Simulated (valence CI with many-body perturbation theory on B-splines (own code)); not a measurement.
Mt⁴⁺: electric-dipole lines

Level of theory: relativistic CI+MBPT: five valence electrons over a frozen Dirac-Fock core [Rn] 5f14, radial functions for each j: 7 s, 7 p, 8 d, 6 f, 4 g, 1 h, with the one-electron correlation potential Σ1, the two-electron term Σ2, the three-electron term Σ3, Breit, model QED; selected CI, second order for the rest (own B-spline code, finite nucleus).

No measured spectrum was set against this ion. As an estimate, terms of the open shell hold to 2 to 4 % of their energy, and close levels can change places; different configurations can be misplaced against each other by 1,000 to 8,000 cm⁻¹. Among the levels kept, up to 2000 cm⁻¹ of a level comes from second order outside the variational space, and about a tenth of that is noise between levels of different J, which matters for small intervals.

Lines 151 to 200 of 562 in falling wavelength, among levels below 20.401 eV, chosen from the strongest by gf and those to the six lowest levels. Wavelengths and rates use the calculated energies, so an error of 2000 cm⁻¹ moves a line at 122.3 nm by 2.4 % and its rate by three times that or more. Electric multipoles are in the length gauge, E1 and E2 with the static RPA response of the core. Weak lines are less certain than strong ones. Lines between different terms over intervals too small for the method are left out, as are lines whose strength nearly cancels. Where a level lies close to another of its J and parity, the split of strength between their lines is uncertain. The highest levels of a list are the least certain.

Levels are named by their leading jj configuration (3d3/2^4 stands for four electrons in 3d with j = 3/2), which in mixed levels can hold well under half, so a name can repeat and another be missing. Letters in brackets count levels of one name in rising energy.

```
λ vac (nm)                               Upper                           Lower   A (s⁻¹)  log gf  Branch %
     122.3   (6d3/2^2 6d5/2^2 7p1/2) J=9/2 [a]    (6d3/2^3 6d5/2 7s) J=7/2 [b]  8.82e+07   -0.70       8.6
     122.2   (6d3/2^2 6d5/2^2 7p1/2) J=5/2 [e]  (6d3/2^2 6d5/2^2 7s) J=7/2 [b]  8.21e+07   -0.96       3.9
     122.2    (6d3/2 6d5/2^3 7p1/2) J=11/2 [b]   (6d3/2 6d5/2^3 7s) J=11/2 [a]  8.46e+07   -0.64       3.8
     120.9   (6d3/2^2 6d5/2^2 7p1/2) J=9/2 [c]     (6d3/2^2 6d5/2^3) J=7/2 [c]  8.35e+07   -0.74       5.6
     120.5   (6d3/2^2 6d5/2^2 7p1/2) J=7/2 [b]     (6d3/2^2 6d5/2^3) J=9/2 [a]  7.87e+07   -0.86       5.0
     119.8     (6d3/2^3 6d5/2 7p1/2) J=5/2 [b]     (6d3/2^3 6d5/2^2) J=7/2 [b]  6.97e+07   -1.05       3.4
     119.3        (6d3/2 6d5/2^3 7p1/2) J=13/2          (6d3/2 6d5/2^4) J=11/2  7.19e+07   -0.67       4.8
     119.0     (6d3/2^3 6d5/2 7p1/2) J=5/2 [b]    (6d3/2^3 6d5/2 7s) J=5/2 [a]  7.94e+07   -0.99       3.9
     118.5            (6d3/2^3 7s 7p1/2) J=5/2     (6d3/2^3 6d5/2^2) J=3/2 [b]  9.94e+07   -0.90      27.6
     115.8         (6d3/2 6d5/2^3 7p1/2) J=1/2  (6d3/2^2 6d5/2^2 7s) J=3/2 [c]  3.14e+08   -0.90      22.7
     115.7     (6d3/2 6d5/2^3 7p1/2) J=7/2 [c]  (6d3/2^2 6d5/2^2 7s) J=5/2 [d]  8.18e+07   -0.88       2.9
     115.1     (6d3/2^3 6d5/2 7p1/2) J=3/2 [b]     (6d3/2^3 6d5/2^2) J=3/2 [a]  2.87e+07   -1.64       2.4
     115.1   (6d3/2^2 6d5/2^2 7p1/2) J=7/2 [c]     (6d3/2^2 6d5/2^3) J=5/2 [c]  8.61e+07   -0.86       8.8
     114.5     (6d3/2 6d5/2^3 7p1/2) J=9/2 [a]  (6d3/2^2 6d5/2^2 7s) J=9/2 [d]  7.39e+07   -0.84       5.1
     113.0     (6d3/2^3 6d5/2 7p1/2) J=3/2 [a]              (6d3/2^4 7s) J=1/2  8.88e+07   -1.17      12.5
     112.6  (6d3/2^2 6d5/2 7s 7p1/2) J=9/2 [a]     (6d3/2^2 6d5/2^3) J=7/2 [c]  9.62e+07   -0.74      13.6
     111.8     (6d3/2^3 6d5/2 7p1/2) J=5/2 [b]    (6d3/2^3 6d5/2 7s) J=3/2 [a]  4.44e+07   -1.30       2.2
     111.5      (6d3/2 6d5/2^2 7s 7p1/2) J=9/2  (6d3/2^2 6d5/2^2 7s) J=9/2 [e]  6.39e+07   -0.92       3.6
     110.1     (6d3/2^3 6d5/2 7p1/2) J=5/2 [b]     (6d3/2^3 6d5/2^2) J=7/2 [a]  4.02e+07   -1.36       1.9
     109.5    (6d3/2 6d5/2^3 7p1/2) J=11/2 [a]  (6d3/2^2 6d5/2^2 7s) J=9/2 [d]  8.23e+07   -0.75       3.6
     109.3   (6d3/2^2 6d5/2^2 7p1/2) J=7/2 [f]     (6d3/2^2 6d5/2^3) J=9/2 [b]  1.16e+08   -0.78       6.4
     108.4     (6d3/2^2 6d5/2 7s 7p1/2) J=11/2     (6d3/2^2 6d5/2^3) J=9/2 [b]  6.29e+07   -0.88      14.6
     107.9     (6d3/2^3 6d5/2 7p1/2) J=7/2 [a]     (6d3/2^3 6d5/2^2) J=5/2 [a]  1.96e+07   -1.56       3.0
     107.3     (6d3/2 6d5/2^3 7p1/2) J=9/2 [a]  (6d3/2^2 6d5/2^2 7s) J=7/2 [a]  9.10e+07   -0.80       6.3
     106.9   (6d3/2^2 6d5/2^2 7p1/2) J=1/2 [a]         (6d3/2^3 6d5/2^2) J=1/2  3.86e+08   -0.88      32.9
     106.7     (6d3/2^3 6d5/2 7p3/2) J=5/2 [d]     (6d3/2^2 6d5/2^3) J=3/2 [c]  8.60e+07   -1.06       1.6
     106.6        (6d3/2^3 6d5/2 7p3/2) J=11/2  (6d3/2^2 6d5/2^2 7s) J=9/2 [c]  6.71e+07   -0.86       1.3
     105.6     (6d3/2^3 6d5/2 7p3/2) J=7/2 [b]  (6d3/2^2 6d5/2^2 7s) J=9/2 [d]  6.81e+07   -1.04       1.5
     105.1   (6d3/2^2 6d5/2^2 7p1/2) J=3/2 [a]    (6d3/2^3 6d5/2 7s) J=3/2 [a]  3.81e+07   -1.60       4.8
     103.9   (6d3/2^2 6d5/2^2 7p1/2) J=1/2 [a]    (6d3/2^3 6d5/2 7s) J=3/2 [a]  1.48e+08   -1.32      12.6
     103.7   (6d3/2^2 6d5/2^2 7p1/2) J=5/2 [a]    (6d3/2^3 6d5/2 7s) J=3/2 [a]  6.45e+07   -1.20       7.5
     103.5   (6d3/2^2 6d5/2^2 7p1/2) J=9/2 [b]    (6d3/2^3 6d5/2 7s) J=7/2 [a]  9.53e+07   -0.82       7.7
     103.3   (6d3/2^2 6d5/2^2 7p1/2) J=9/2 [a]         (6d3/2^3 6d5/2^2) J=9/2  5.79e+07   -1.03       5.7
     102.9     (6d3/2^3 6d5/2 7p1/2) J=3/2 [a]           (6d3/2^4 6d5/2) J=5/2  5.55e+07   -1.45       7.8
     102.7    (6d3/2 6d5/2^3 7p1/2) J=11/2 [b]  (6d3/2^2 6d5/2^2 7s) J=9/2 [d]  6.13e+07   -0.93       2.7
     102.3     (6d3/2^3 6d5/2 7p3/2) J=9/2 [a]  (6d3/2^2 6d5/2^2 7s) J=7/2 [c]  7.13e+07   -0.95       1.3
     102.2   (6d3/2^2 6d5/2^2 7p1/2) J=5/2 [a]     (6d3/2^3 6d5/2^2) J=7/2 [a]  1.03e+08   -1.01      12.0
     102.1   (6d3/2^2 6d5/2^2 7p1/2) J=5/2 [c]    (6d3/2^3 6d5/2 7s) J=7/2 [a]  9.27e+07   -1.06       5.2
     101.8   (6d3/2^2 6d5/2^2 7p1/2) J=9/2 [a]        (6d3/2^3 6d5/2^2) J=11/2  7.18e+07   -0.95       7.0
     101.4     (6d3/2 6d5/2^3 7p1/2) J=7/2 [b]     (6d3/2^2 6d5/2^3) J=9/2 [b]  1.02e+08   -0.90       5.9
     101.3   (6d3/2^2 6d5/2^2 7p1/2) J=7/2 [c]    (6d3/2^3 6d5/2 7s) J=7/2 [a]  7.88e+07   -1.01       8.0
     101.1     (6d3/2^3 6d5/2 7p3/2) J=9/2 [b]  (6d3/2^2 6d5/2^2 7s) J=7/2 [c]  1.18e+08   -0.74       1.5
     101.0     (6d3/2^3 6d5/2 7p1/2) J=7/2 [b]     (6d3/2^3 6d5/2^2) J=5/2 [a]  6.26e+07   -1.12       3.2
     100.5   (6d3/2^2 6d5/2^2 7p1/2) J=7/2 [f]     (6d3/2^2 6d5/2^3) J=9/2 [a]  1.13e+08   -0.86       6.2
     100.4     (6d3/2 6d5/2^3 7p1/2) J=5/2 [b]  (6d3/2^2 6d5/2^2 7s) J=3/2 [b]  1.22e+08   -0.96       3.2
     100.2   (6d3/2^2 6d5/2^2 7p1/2) J=7/2 [b]         (6d3/2^3 6d5/2^2) J=9/2  9.12e+07   -0.96       5.8
     100.1   (6d3/2^2 6d5/2^2 7p1/2) J=7/2 [a]     (6d3/2^3 6d5/2^2) J=7/2 [a]  6.40e+07   -1.11       5.4
     99.85        (6d3/2^3 7s 7p1/2) J=3/2 [b]    (6d3/2^3 6d5/2 7s) J=3/2 [a]  2.72e+08   -0.79      18.5
     99.60     (6d3/2^3 6d5/2 7p3/2) J=9/2 [a]  (6d3/2^2 6d5/2^2 7s) J=7/2 [b]  9.88e+07   -0.83       1.8
     99.47  (6d3/2^2 6d5/2 7s 7p1/2) J=7/2 [b]     (6d3/2^2 6d5/2^3) J=9/2 [b]  1.31e+08   -0.81       8.2
```

(1) How does gf follow from A for the line at 119.8 nm?

## Answers

(1) gf = 1.4992 × (2J+1)_upper × A / σ², with σ = 83498 cm⁻¹ and 2J+1 = 6: gf = 0.0900.

The calculation behind this took 15 min on one thread of Arm Neoverse V1. The host was shared, so the time is rough.
